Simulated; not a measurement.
Program: an electronic-structure code.

Input file:

```yaml
accuracy: low
crystal:
  lattice:
    - [7.380323, 0.0, 0.0]
    - [0.0, 7.380323, 0.0]
    - [0.0, 0.0, 7.380323]
  atoms:
    - { symbol: C, position: [0.5936038, 0.43630283, 0.30989764] }
    - { symbol: O, position: [0.7230566, 0.35436614, 0.19088932] }
    - { symbol: H, position: [0.66093738, 0.54881928, 0.37254949] }
    - { symbol: H, position: [0.65193413, 0.27239754, 0.10518063] }
    - { symbol: H, position: [0.48631494, 0.48136883, 0.22440017] }
    - { symbol: H, position: [0.53741585, 0.34684615, 0.41210049] }
    - { symbol: C, position: [0.69378584, 0.47657236, 0.76583039] }
    - { symbol: O, position: [0.77966469, 0.31207393, 0.81844993] }
    - { symbol: H, position: [0.54957421, 0.45399496, 0.76333178] }
    - { symbol: H, position: [0.81721716, 0.25703593, 0.70302722] }
    - { symbol: H, position: [0.69233799, 0.58037073, 0.88542365] }
    - { symbol: H, position: [0.75506313, 0.53847571, 0.64339761] }
    - { symbol: C, position: [0.2335854, 0.64031538, 0.54709747] }
    - { symbol: O, position: [0.16352267, 0.44939082, 0.54560577] }
    - { symbol: H, position: [0.27494552, 0.65330566, 0.40839812] }
    - { symbol: H, position: [0.03590936, 0.45533774, 0.52099928] }
    - { symbol: H, position: [0.13084244, 0.73380561, 0.58203547] }
    - { symbol: H, position: [0.34656512, 0.63744315, 0.64490496] }
    - { symbol: C, position: [0.32932998, 0.08099906, 0.62990024] }
    - { symbol: O, position: [0.20871826, 0.00949425, 0.76823596] }
    - { symbol: H, position: [0.30401632, 0.23192667, 0.64040968] }
    - { symbol: H, position: [0.26533787, 0.03500302, 0.87830818] }
    - { symbol: H, position: [0.47105665, 0.05138453, 0.68638983] }
    - { symbol: H, position: [0.2890221, 0.01643796, 0.49597262] }
    - { symbol: C, position: [0.20266529, 0.28202662, 0.08185401] }
    - { symbol: O, position: [0.31995391, 0.13766008, 0.1271815] }
    - { symbol: H, position: [0.16988718, 0.27910899, -0.05780856] }
    - { symbol: H, position: [0.27721059, 0.06821891, 0.22859798] }
    - { symbol: H, position: [0.08708014, 0.2886735, 0.17939067] }
    - { symbol: H, position: [0.26385567, 0.4196232, 0.11356778] }
    - { symbol: C, position: [0.81292935, 0.92397202, 0.46861544] }
    - { symbol: O, position: [0.82404829, 1.11650003, 0.46819738] }
    - { symbol: H, position: [0.80526268, 0.87348689, 0.60827365] }
    - { symbol: H, position: [0.78647388, 1.1764473, 0.35936322] }
    - { symbol: H, position: [0.6993021, 0.86920759, 0.40271721] }
    - { symbol: H, position: [0.93324576, 0.85927374, 0.40228624] }
basis:
  ecutwfc: 420.0
kpoints:
  mp_grid: { grid: [1, 1, 1] }
hamiltonian:
  xc: pbe
  dispersion: d3bj
scf:
  occupations: { method: fermi_dirac, width: 0.02 }
  lower_state_search: "off"
  max_iter: 69
md:
  timestep: 10.0
  n_steps: 25
  ensemble: nve
  temperature: 500.0
  initial_velocities: maxwell_boltzmann
  seed: 168467
```

Run as:

```bash
$ dft run input.yaml --threads 1 --pin off --max-ram 3072MiB --backend cpu --events-out ev --progress --plain --runs-dir out
```

Question: What happens when this is run, and what is wrong with the input?

Answer: The time step is many times too long. The program accepted the input, but its numbers aren't properties of this system. The run was cut off at its time limit.

```
md step     0: t =     0.00 fs  T =   500.0 K  F+E_penalty+E_count = -5292.06015554 eV  E_kin = 2.262050 eV  conserved = -5289.79810556 eV  (9 SCF iters)
md step     2: t =    20.00 fs  T = 104234885.6 K  F+E_penalty+E_count = -4923.71721975 eV  E_kin = 471569.041843 eV  conserved = 466645.32462311 eV  (26 SCF iters)
md step     3: t =    30.00 fs  T = 119864199.2 K  F+E_penalty+E_count = -5208.63448691 eV  E_kin = 542277.619010 eV  conserved = 537068.98452265 eV  (26 SCF iters)
md step     4: t =    40.00 fs  T = 120604113.5 K  F+E_penalty+E_count = -5188.78347521 eV  E_kin = 545625.065247 eV  conserved = 540436.28177159 eV  (26 SCF iters)
[... lines left out ...]
```

A run of the PBE-D3(BJ) dynamics calculation behind this (36 atoms in its input) was stopped at its time limit after 4.2 min of wall time on one thread of Intel Xeon 6975P-C (Granite Rapids). The host was shared, so the time is rough. The program was a development build.
